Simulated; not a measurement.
Computed with an electronic-structure code on PBE0-D4/def2-TZVP structures; ΔE is electronic, products minus reactants. CCSD(T)/CBS adds triple-zeta CCSD(T) − MP2 to the extrapolated MP2 energy (def2 sets, frozen cores). Functionals use def2-TZVPP. B3LYP here is the variant with VWN-RPA as its local correlation; programs differ in this. HSE06 is defined as in plane-wave codes. def2 core potentials past Kr. For Zr outer-core shells are correlated without core-valence functions, which leaves a few kJ/mol of doubt a bond. Each species was taken in one conformer, which may not be the lowest.

`[OH][Zr]([OH])([F])[F]` + `CCC(C)(C)C` → `[CH3][Zr]([OH])([F])[F]` + `CC(C)(C)CO`  (formal exchange of groups at a Zr–O bond)

```
             level  ΔE (kcal/mol)  difference from CCSD(T)/CBS
       LDA (SPW92)           48.4                         -2.0
            PBE-D4           47.6                         -2.8
         revPBE-D4           48.2                         -2.2
           BLYP-D4           48.8                         -1.6
            B97M-V           49.4                         -1.0
           PBE0-D4           48.6                         -1.8
        r2SCANh-D4           49.3                         -1.1
        r2SCAN0-D4           49.6                         -0.8
          HSE06-D4           48.4                         -2.0
          BHLYP-D4           50.4                          0.0
      CAM-B3LYP-D4           50.6                          0.2
           ωB97X-V           49.8                         -0.6
           ωB97M-V           49.5                         -0.9
            B2PLYP           50.3                         -0.1
          PBE-QIDH           50.5                          0.1
               PBE           47.0                         -3.4
            revPBE           46.3                         -4.1
              BLYP           47.6                         -2.8
            r2SCAN           48.9                         -1.5
              PBE0           48.1                         -2.3
             B3LYP           48.6                         -1.8
           r2SCANh           49.1                         -1.3
           r2SCAN0           49.4                         -1.0
             HSE06           48.0                         -2.4
             BHLYP           50.0                         -0.4
         CAM-B3LYP           50.1                         -0.3
           LC-ωPBE           50.6                          0.2
RPA@PBE/def2-TZVPP           48.2                         -2.2
       HF/def2-SVP           51.5                          1.1
      MP2/def2-SVP           55.4                          5.0
     CCSD/def2-SVP           53.1                          2.7
  CCSD(T)/def2-SVP           53.1                          2.7
     HF/def2-TZVPP           50.4                          0.0
    MP2/def2-TZVPP           52.3                          1.9
SCS-MP2/def2-TZVPP           51.6                          1.2
     HF/def2-QZVPP           50.5                          0.1
    MP2/def2-QZVPP           52.6                          2.2
SCS-MP2/def2-QZVPP           51.9                          1.5
     MP2/CBS(def2)           52.8                          2.4
    CCSD/CBS(def2)           50.5                          0.1
       CCSD(T)/CBS           50.4                            0
```

Largest T1 diagnostic among the species: 0.017.

Leaving LDA and LC-ωPBE aside and taking each functional with its dispersion term where it has one, the values spread over 3.0 kcal/mol, from PBE-D4 to CAM-B3LYP-D4. LDA lies +1.3 kcal/mol from PBE without D4. At CCSD(T), def2-SVP lies +2.8 kcal/mol from the extrapolated value and def2-TZVPP −0.4 kcal/mol.

CCSD(T)/CBS has its own doubt, a few kJ/mol and more with outer-core shells, so smaller differences from it don't rank the levels.

Wall-clock times of runs on species here (7 to 20 atoms): PBE0-D4/def2-TZVPP single point (4 runs), 1.9 to 5.5 s each on 2 to 4 threads, plus one NVIDIA H100 GPU for 2 of the runs; revPBE-D4/def2-TZVPP single point (4 runs), 1.6 to 3.2 s each on 2 to 4 threads, plus one NVIDIA H100 GPU for 2 of the runs; r2SCAN0-D4/def2-TZVPP single point (4 runs), 2.6 to 9.6 s each on 2 to 4 threads, plus one NVIDIA H100 GPU for 2 of the runs; B3LYP-D4/def2-TZVPP single point (4 runs), 2.9 to 9 s each on 2 to 4 threads, plus one NVIDIA H100 GPU for 2 of the runs; wB97M-V/def2-TZVPP single point (4 runs), 7.5 to 17 s each on 2 to 4 threads, plus one NVIDIA H100 GPU for 2 of the runs; PBE0-D4/def2-TZVP vibrational analysis (2 runs), 62 to 71 s each on 2 to 4 threads, plus one NVIDIA H100 GPU for one of the runs. They ran on AMD EPYC 7R13 or Arm Neoverse V1. The hosts and some GPUs were shared with other jobs. The program was a development build.
